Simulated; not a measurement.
Species: SiNH₃, charge 0, singlet.
wB97X-D3(BJ)/def2-SVP geometry:
```xyz
5

N      0.2788     0.6347     0.9148
Si     0.0543    -0.2169    -0.4437
H     -0.5006     0.6222     1.5753
H     -1.5067    -0.9308    -0.3791
H     -0.7038    -1.0974    -1.3874
```

Hartree-Fock and CCSD correlation energies in hartree. Radicals and triplets start from unrestricted determinants; spin-orbit coupling is neglected. Correlated methods leave the cores frozen. No relativity. The T1 diagnostic of H3NSi (saddle point or complex, singlet) reaches 0.031 in the sets run. The restricted determinant of H3NSi (saddle point or complex, singlet) is unstable towards broken spin symmetry in at least one set run.

| basis | X | E(HF) | E(corr, CCSD) |
|---|---|---|---|
| cc-pV(T+d)Z | 3 | -344.96298 | -0.37974 |
| cc-pV(Q+d)Z | 4 | -344.97102 | -0.39819 |
| cc-pV(5+d)Z | 5 | -344.97288 | withheld |

Problem. Fit E(corr) = E∞ + A/X³ to X = 3 and 4, predict X = 5, and compare with the run.

Solution. A = (-0.37974 - (-0.39819))/(1/27 - 1/64) = 0.8617; E∞ = -0.39819 - A/64 = -0.41165; at X = 5, E∞ + A/125 = -0.40476. The run gave -0.40451, 0.25 mEh above the prediction. The same form on X = 4 and 5 gives E∞ = -0.41114, 0.51 mEh above the first estimate.
